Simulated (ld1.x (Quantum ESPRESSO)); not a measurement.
# Building the PAW potential for americium (LDA (PZ), scalar-relativistic).

```
Element                 : Am
Generator               : ld1.x (Quantum ESPRESSO) 7.5
Type                    : PAW
Functional              : LDA (PZ)
Relativity              : scalar-relativistic
Frozen core             : [Xe] 4f14 5d10
Valence charge          : 17
Reference configuration : 5f7 6s2 6p6 6d1 7s1 7p0
Partial waves           : 6s (bound): rcut 2.05, rcutus 2.75 bohr; 7s (bound): rcut 2.05, rcutus 2.75 bohr; 6p (bound): rcut 2.50, rcutus 3.15 bohr; 7p (bound, empty): rcut 2.50, rcutus 3.15 bohr; 6d (bound): rcut 2.10, rcutus 2.70 bohr; 6d channel at 0.3 Ry: rcut 2.10, rcutus 2.70 bohr; 5f (bound): rcut 0.90, rcutus 1.00 bohr; 5f channel at 0.15 Ry: rcut 0.90, rcutus 1.00 bohr
Local potential         : all-electron potential smoothed inside 2.35 bohr (lloc = -2)
Core correction         : Bessel-smoothed model core inside 0.95 bohr
Augmentation charge     : PSQ, inside the norm-conserving radii
```

(1) Is the overlap operator S = 1 + Σ q|β⟩⟨β| positive definite (Bessel basis up to 400 Ry)?

(2) Tests: 5f7 6s2 6p6 6d0 7s2 7p0; 5f7 6s2 6p6 6d0 7s1 7p0; 5f7 6s2 6p6 6d0 7s0 7p0; 5f7 6s2 6p6 6d1 7s0 7p0; 5f7 6s2 6p6 6d0 7s1 7p1; 5f7 6s2 6p6 6d0 7s0 7p1; 5f7 6s2 6p6 6d0 7s0 7p2. Which has the largest error in its energy relative to the reference configuration, and how large is it?

## Answers

(1) No: its lowest eigenvalue is -0.290, in the s channel, so the generalised eigenproblem breaks down once the basis is large enough.

(2) 5f7 6s2 6p6 6d0 7s0 7p2, with +44 meV (all-electron minus pseudo) on +3.93 eV.

The ghost test of this file was not conclusive. Its overlap operator is not positive definite in a basis up to 400 Ry (lowest eigenvalue s -0.29), so the file is unfit for use: the generalised eigenproblem breaks down once the basis is large enough, and its test numbers describe a broken file.

Time and hardware: the run behind this needed 3.7 s (wall time) on one thread (processor not recorded).
